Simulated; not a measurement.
The numbers below are computed, except where a source is named.
In2+, configuration [Kr] 4d10 5s1.

Code: a radial shooting solver on a logarithmic mesh with Libxc functionals. Model: scalar-relativistic Kohn-Sham, exchange-only r2SCAN, spin-polarised, spherical densities, finite nucleus; open shells are filled with parallel spins first (spin-orbit coupling, left out, can overturn this in heavy ions); meta-GGA in the generalised Kohn-Sham scheme; Fermi nuclear charge, rms radius 4.6156 fm.

Energy parts (eV):
total: -159972.692
kinetic: 166806.035
electron-nucleus: -386088.581
Hartree: 63584.298
exchange: -4274.445

Orbitals (lengths in bohr, moments of r in powers of bohr; r(max) is where P^2 peaks):
1s up: occ. 1; eigenvalue (eV) -27824.37; r(max) 0.01922
1s down: occ. 1; eigenvalue (eV) -27824.34; r(max) 0.01922
2s down: occ. 1; eigenvalue (eV) -4196.146; r(max) 0.1085
2s up: occ. 1; eigenvalue (eV) -4196.132; r(max) 0.1085
2p down: occ. 3; eigenvalue (eV) -3764.874; r(max) 0.08694
2p up: occ. 3; eigenvalue (eV) -3764.871; r(max) 0.08694
3s up: occ. 1; eigenvalue (eV) -816.4971; r(max) 0.3150
3s down: occ. 1; eigenvalue (eV) -816.4648; r(max) 0.3150
3p up: occ. 3; eigenvalue (eV) -674.0183; r(max) 0.3085
3p down: occ. 3; eigenvalue (eV) -673.9861; r(max) 0.3085
3d up: occ. 5; eigenvalue (eV) -453.2655; r(max) 0.2588
3d down: occ. 5; eigenvalue (eV) -453.2453; r(max) 0.2588
4s up: occ. 1; eigenvalue (eV) -140.3525; r(max) 0.7720
4s down: occ. 1; eigenvalue (eV) -140.3018; r(max) 0.7723
4p up: occ. 3; eigenvalue (eV) -97.6837; r(max) 0.8177
4p down: occ. 3; eigenvalue (eV) -97.6132; r(max) 0.8180
4d up: occ. 5; eigenvalue (eV) -36.0421; r(max) 0.9311
4d down: occ. 5; eigenvalue (eV) -35.6911; r(max) 0.9292
5s up: occ. 1; eigenvalue (eV) -23.4653; r(max) 2.083
5s down: occ. 0; eigenvalue (eV) -20.9729; r(max) 2.053

The highest occupied level is 5s up at -23.465 eV. The density falls to 0.001 e/bohr^3 at r = 3.59 bohr.

The calculation behind this took 0.25 s on one thread of Arm Neoverse N1. The host was shared with other jobs, which can slow a run.
